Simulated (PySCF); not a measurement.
Telling isomers of C$_{4}$H$_{9}$ClO$_{2}$Si apart by NMR

Theoretical values (PySCF 2.14.0 with density-fitted response routines): geometry from GFN2-xTB, PBE0/pcSseg-1 with gauge-including orbitals. No solvent model, one conformer, fast rotation and ring inversion assumed for equivalent nuclei, non-relativistic Hamiltonian.

References, each an isolated molecule treated in the same way: ¹H and ¹³C against TMS. Where no couplings were computed, multiplicities follow the n + 1 count of equivalent neighbours, and m marks all less simple cases (inequivalent or close neighbours, rings, F or P nearby). Shifts are as computed. Against solution values, carbons near 30 ppm lie about +3 ppm off and those near 130 ppm about +5 ppm; carbons on Cl a further +6 ppm. Of 1211 compounds with measured shifts, 218 miss one by over three times the rms of a fit or turn the order of signals round; such compounds aren't used in these exercises. Carbons bonded to Cl come out too deshielded. OH and NH positions are gas-phase values without hydrogen bonding to other molecules.

(1) Tabulate the signals of `CO/C=C\[C@@H](Cl)[SiH2]O`, `ClC[SiH]1OCCCO1`, `COCC(=O)[SiH2]CCl` and their relative energies.

(2) What is the quickest way to tell ClC[SiH]1OCCCO1 from COCC(=O)[SiH2]CCl?

(3) What is the quickest way to tell CO/C=C\[C@@H](Cl)[SiH2]O from ClC[SiH]1OCCCO1?

(4) What is the quickest way to tell CO/C=C\[C@@H](Cl)[SiH2]O from COCC(=O)[SiH2]CCl?

Results:

(1) 
```json
{"SMILES": "CO/C=C\\[C@@H](Cl)[SiH2]O", "carbon types": "3×CH 1×CH3", "δC": "153.5, 112.7, 60.6, 48.7", "δH": "6.14 (d, 1H), 5.06 (m, 1H), 4.90 (m, 1H), 4.66 (m, 1H), 4.53 (m, 1H), 3.83 (s, 3H), 1.83 (br s, 1H)", "E rel. (kcal/mol)": "44.3"}
{"SMILES": "ClC[SiH]1OCCCO1", "carbon types": "4×CH2", "δC": "67.1, 36.0, 30.3", "δH": "4.94 (m, 1H), 4.39 (m, 2H), 4.21 (m, 2H), 2.73 (d, 2H), 2.19 (m, 1H), 1.29 (m, 1H)", "E rel. (kcal/mol)": "0.0"}
{"SMILES": "COCC(=O)[SiH2]CCl", "carbon types": "1×C 2×CH2 1×CH3", "δC": "248.8, 86.3, 60.6, 31.5", "δH": "4.20 (t, 2H), 3.76 (s, 3H), 3.75 (s, 2H), 3.29 (t, 2H)", "E rel. (kcal/mol)": "67.7"}
```

Energies are electronic energies at PBE0/pcSseg-1 on these geometries, without zero-point or thermal terms, each for the one conformer computed, which needn't be the lowest.

(2) Count the carbon signals: 3 against 4. The first has an sp3 CH2 bonded to O at 67.1 ppm, the second a carbonyl carbon (C) at 248.8 ppm. In the proton spectra the most deshielded non-exchanging signals are 4.94 (m, 1H) and 4.20 (t, 2H).

(3) Count the carbon signals: 4 against 3. The first has an alkene carbon bearing oxygen (CH) at 153.5 ppm, the second an sp3 CH2 bonded to O at 67.1 ppm. In the proton spectra the most deshielded non-exchanging signals are 6.14 (d, 1H) and 4.94 (m, 1H).

(4) Both give the same number of carbon signals, but DEPT or the intensities differ. The first has an alkene carbon bearing oxygen (CH) at 153.5 ppm, the second a carbonyl carbon (C) at 248.8 ppm. In the proton spectra the most deshielded non-exchanging signals are 6.14 (d, 1H) and 4.20 (t, 2H).

Timing: 3 timed runs behind this (PBE0/pcSseg-1 NMR shielding; inputs of 17 atoms) took 33 to 53 s of wall time each, on one thread of Arm Neoverse N1 or Arm Neoverse V1. The hosts were shared with other jobs.
